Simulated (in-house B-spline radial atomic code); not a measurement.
Inner levels of moscovium as electrons are removed. A shift is the extra binding of the orbital against the neutral atom ([Rn] 5f14 6d10 7s2 7p3). The density at the nucleus is averaged over the nuclear charge. Computed with a radial B-spline atomic code at the basis-set limit: Dirac-Hartree-Fock, average of the configuration, finite nuclei.

For ions that NIST doesn't list, the configuration is carried over from the isoelectronic series.

| ion | configuration | shift of 2s1/2 (eV) | shift of 6s1/2 (eV) | shift of 2p1/2 (eV) | radius of 2s1/2 (bohr) | radius of 6s1/2 (bohr) | radius of 2p1/2 (bohr) | Σ<r²> (bohr²) | change of density at nucleus (bohr⁻³) |
| --- | --- | --- | --- | --- | --- | --- | --- | --- | --- |
| Mc14+ | [Rn] 5f14 6d1 | 238.54 | 222.06 | 238.68 | 0.038162 | 0.84846 | 0.029335 | 24.628 | -1460.7 |
| Mc15+ | [Rn] 5f14 | ? | ? | ? | ? | ? | ? | ? | ? |
| Mc16+ | [Rn] 5f13 | 299.3 | 271.28 | 299.25 | 0.038162 | 0.83673 | 0.029335 | 21.96 | 1155.7 |
| Mc17+ | [Rn] 5f12 | ? | ? | ? | ? | ? | ? | ? | ? |
| Mc18+ | [Rn] 5f11 | 375.71 | 328.85 | 375.26 | 0.038163 | 0.82102 | 0.029336 | 20.315 | 5035.7 |
| Mc19+ | [Rn] 5f10 | 415.36 | 358.31 | 414.69 | 0.038163 | 0.81346 | 0.029336 | 19.548 | 7076.2 |
| Mc20+ | [Rn] 5f9 | ? | ? | ? | ? | ? | ? | ? | ? |
| Mc21+ | [Rn] 5f8 | 497.48 | 418.55 | 496.37 | 0.038164 | 0.79888 | 0.029337 | 18.107 | 11356.3 |
| Mc22+ | [Rn] 5f7 | 539.94 | 449.32 | 538.6 | 0.038164 | 0.79185 | 0.029337 | 17.43 | 13597.8 |
| Mc23+ | [Rn] 5f6 | 583.32 | 480.51 | 581.74 | 0.038165 | 0.78499 | 0.029338 | 16.779 | 15903.4 |

Question: Fill in the row of Mc15+.

Answer: shift of 2s1/2 (eV): 262.56; shift of 6s1/2 (eV): 243.2; shift of 2p1/2 (eV): 262.7; radius of 2s1/2 (bohr): 0.038162; radius of 6s1/2 (bohr): 0.84489; radius of 2p1/2 (bohr): 0.029335; Σ<r²> (bohr²): 22.844; change of density at nucleus (bohr⁻³): -681.5.

Question: Fill in the row of Mc17+.

Answer: shift of 2s1/2 (eV): 337.02; shift of 6s1/2 (eV): 299.83; shift of 2p1/2 (eV): 336.77; radius of 2s1/2 (bohr): 0.038163; radius of 6s1/2 (bohr): 0.82877; radius of 2p1/2 (bohr): 0.029335; Σ<r²> (bohr²): 21.118; change of density at nucleus (bohr⁻³): 3062.2.

Question: Fill in the row of Mc20+.

Answer: shift of 2s1/2 (eV): 455.95; shift of 6s1/2 (eV): 388.21; shift of 2p1/2 (eV): 455.07; radius of 2s1/2 (bohr): 0.038164; radius of 6s1/2 (bohr): 0.80608; radius of 2p1/2 (bohr): 0.029336; Σ<r²> (bohr²): 18.812; change of density at nucleus (bohr⁻³): 9183.1.

Timing: 11 timed runs behind this needed 1.1 to 2.9 s of wall time each (median 1.5 s), on one thread (processor not recorded).
